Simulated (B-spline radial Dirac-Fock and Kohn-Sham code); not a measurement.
Method: Dirac-Fock densities. Computed with a radial B-spline solver.

Q: This computed X-ray form factor belongs to an atom or ion in its tabulated ground configuration. Which?

```csv
sin θ/λ (Å⁻¹),f₀
0.05,66.868
0.2,64.952
0.3,62.557
1.1,34.984
1.4,27.736
1.6,24.054
2,18.816
3,12.881
5,6.907
```

A: Cm²⁹⁺, with 67 electrons in [Kr] 4d10 4f14 5s2 5p5. f₀ tends to the number of electrons as s goes to zero, which the first rows give only roughly, and the rate of fall reflects the nuclear charge, 96.
